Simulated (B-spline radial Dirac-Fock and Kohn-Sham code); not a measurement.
# Form factor and incoherent scattering function of Xe⁴⁸⁺

System: xenon as Xe⁴⁸⁺ in the configuration [He] 2s2 2p2.

Input file task.json (cfg lists n, l and occupation; rrms is the nuclear radius in fm):

```json
{"items": [{
  "Z": 54,
  "q": 48,
  "cfg": [[1, 0, 2], [2, 0, 2], [2, 1, 2]],
  "A": 132,
  "rrms": 4.7859,
  "do": ["scatter"],
  "s": [0.0, 0.05, 0.06, 0.07, 0.09, 0.1, 0.12, 0.15, 0.17, 0.21, 0.25, 0.3, 0.35, 0.42, 0.5, 0.6, 0.72, 0.86, 1.03, 1.23, 1.46, 1.75, 2.09],
  "pz": [0, 0.1, 0.15, 0.21, 0.31, 0.45, 0.65, 0.95, 1.4, 2.0, 2.9, 4.2, 6.2, 9.0, 13.0, 19.0, 28.0, 40.0, 58.0, 85.0, 120.0],
  "hv_scatter": [1000, 8047.8, 10000, 17479.3, 30000, 50000, 100000, 500000]
}]}
```

Command: `python xray_run.py task.json out`

Calculated with a radial finite-basis atomic code, using configuration-average Dirac-Fock orbitals. f₀ is the Fourier transform of the spherical electron density, S the Waller-Hartree incoherent function, and s = sin θ/λ.

```
s (Å⁻¹)     f₀      S
      0  6.000  0.000
   0.05  5.999  0.001
   0.06  5.999  0.002
   0.07  5.998  0.003
   0.09  5.997  0.005
    0.1  5.996  0.006
   0.12  5.995  0.008
   0.15  5.991  0.013
   0.17  5.989  0.016
   0.21  5.983  0.025
   0.25  5.976  0.035
    0.3  5.966  0.050
   0.35  5.954  0.069
   0.42  5.933  0.098
    0.5  5.906  0.139
    0.6  5.865  0.198
   0.72  5.808  0.282
   0.86  5.728  0.395
   1.03  5.616  0.554
   1.23  5.464  0.765
   1.46  5.265  1.033
   1.75  4.988  1.393
   2.09  4.636  1.826
```

f₀ starts at the number of electrons, 6. The sum of ⟨r²⟩ over the electrons is 0.05164 bohr².
